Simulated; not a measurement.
Reactions of CH$_{8}$O$_{4}$Si$_{2}$ (`O[SiH2]C[Si](O)(O)O`).

Isolated molecules relaxed with PBE0-D4/def2-TZVP; ΔE leaves out vibrations. CBS: MP2 limit from def2 TZ/QZ plus the TZ coupled-cluster correction, frozen cores. This one scheme is used for every species. DFT in def2-TZVPP. For Ga outer-core shells are correlated without core-valence functions, which leaves a few kJ/mol of doubt a bond. Scalar relativity is left out up to krypton. Each species was taken in one conformer, which may not be the lowest. Close contacts that the SMILES don't draw, and that count in the energies: Ga···O 2.21 Å in `OB[NH][GaH2]`; Ga···O 2.24 Å in `O[SiH2][CH2][GaH2]`; Ga···O 2.20 Å in `O[Si](O)(O)[O][GaH2]`.

```json
{"reaction": "`O[SiH2]C[Si](O)(O)O` + NH₃ → `NC[SiH2]O` + `O[SiH](O)O`", "PBE0-D4 (kcal/mol)": "29.4", "CCSD(T)/CBS(def2) (kcal/mol)": "29.5"}
{"reaction": "`O[SiH2]C[Si](O)(O)O` + `OBF` → `O[SiH2]OBF` + `C[Si](O)(O)O`", "PBE0-D4 (kcal/mol)": "-17.2", "CCSD(T)/CBS(def2) (kcal/mol)": "-19.8"}
{"reaction": "`O[SiH2]C[Si](O)(O)O` + `B[NH][GaH2]` → `O[SiH2]C[SiH](O)O` + `OB[NH][GaH2]`", "PBE0-D4 (kcal/mol)": "2.5", "CCSD(T)/CBS(def2) (kcal/mol)": "3.6"}
{"reaction": "`O[SiH2]C[Si](O)(O)O` → `C[SiH](O)O[SiH](O)O`", "PBE0-D4 (kcal/mol)": "-24.5", "CCSD(T)/CBS(def2) (kcal/mol)": "-26.9"}
{"reaction": "`O[SiH2]C[Si](O)(O)O` + `[F][GaH2]` → `O[Si](O)(O)F` + `O[SiH2][CH2][GaH2]`", "PBE0-D4 (kcal/mol)": "-12.3", "CCSD(T)/CBS(def2) (kcal/mol)": "-15.0"}
{"reaction": "`O[SiH2]C[Si](O)(O)O` + `C[O][Al]([F])[Cl]` → `O[Si](O)(O)[O][Al]([F])[Cl]` + `CC[SiH2]O`", "PBE0-D4 (kcal/mol)": "-35.8", "CCSD(T)/CBS(def2) (kcal/mol)": "-38.6"}
{"reaction": "`O[SiH2]C[Si](O)(O)O` + `[OH][AlH2]` → `O[Si](O)(O)[O][AlH2]` + `C[SiH2]O`", "PBE0-D4 (kcal/mol)": "-24.5", "CCSD(T)/CBS(def2) (kcal/mol)": "-26.7"}
{"reaction": "`O[SiH2]C[Si](O)(O)O` + `[OH][GaH2]` → `O[Si](O)(O)[O][GaH2]` + `C[SiH2]O`", "PBE0-D4 (kcal/mol)": "-25.9", "CCSD(T)/CBS(def2) (kcal/mol)": "-28.1"}
{"reaction": "`O[SiH2]C[Si](O)(O)O` + H₂ → `O[SiH2]C[SiH](O)O` + H₂O", "PBE0-D4 (kcal/mol)": "24.2", "CCSD(T)/CBS(def2) (kcal/mol)": "25.0"}
{"reaction": "`O[SiH2]C[Si](O)(O)O` → `CO[SiH2]O[SiH](O)O`", "PBE0-D4 (kcal/mol)": "1.9", "CCSD(T)/CBS(def2) (kcal/mol)": "-0.5"}
```

Largest T1 diagnostic: 0.015, for `[OH][GaH2]`.

Wall times of runs on species here (2 to 15 atoms): PBE0-D4/def2-TZVPP single point (25 runs), 0.05 to 15 s each on 2 to 4 threads, plus one NVIDIA H100 GPU for 5 of the runs; CCSD(T)/def2-TZVPP single point (25 runs), 0.1 s to 8.5 min each on 2 to 4 threads, plus one NVIDIA H100 GPU for 7 of the runs; PBE0-D4/def2-TZVP relaxation (25 runs), 0.15 s to 3.8 min each on 2 to 4 threads, plus one NVIDIA H100 GPU for 7 of the runs; PBE0-D4/def2-TZVP vibrational analysis (21 runs), 0.15 s to 6 min each on 2 to 4 threads, plus one NVIDIA H100 GPU for 3 of the runs. They ran on various AMD EPYC, Arm Neoverse and Intel Xeon processors (where recorded). Some hosts and some GPUs were shared with other jobs. The program was a development build.
